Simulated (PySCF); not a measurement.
Static polarisabilities and like-pair C6 coefficients by linear response at B3LYP/def2-SVPD (PySCF, frozen core in the response, non-relativistic, gas phase), PBE0-D3(BJ)/def2-SVP geometries, one conformer each; atomic units unless stated.

```csv
label,species,α,C6
P,`C([C@@H]1OCC1)Cl`,65.1,1884
Q,`Cl[C@@H]1CCOC1`,64.5,1859
R,`ClC(Cl)COc1ncon1`,94.1,3851
S,`CO/C(C)=C/Cl`,70.4,2040
T,`CO/C(C)=C\Cl`,70.3,2035
U,`ClCC1COC1`,65.2,1885
```

Task: Estimate the unlike-pair coefficients by the rule C6(AB) = 2·C6(AA)·C6(BB) / [C6(AA)·αB/αA + C6(BB)·αA/αB], and compare with the geometric mean, for PQ, PR, PU, QS, QT, RT, RU and TU.

Result: 
```tsv
pair	combination rule	geometric mean	ratio
PQ	1872	1872	1.000
PR	2694	2694	1.000
PU	1885	1885	1.000
QS	1946	1947	0.999
QT	1944	1945	0.999
RT	2799	2800	1.000
RU	2694	2694	1.000
TU	1957	1959	0.999
```

The rule is exact for one-pole polarisabilities and never exceeds the geometric mean; the two meet where both partners have the same effective excitation energy. These unlike-pair values are estimates, not computed integrals.

Run times: 6 timed runs behind this (TDDFT B3LYP/def2-SVPD; inputs of 13 to 14 atoms) took 22 s to 2.4 min of wall time each (median 43 s), on one thread of Arm Neoverse V1 or Intel Xeon Platinum 8488C (where recorded). Some hosts were shared with other jobs.
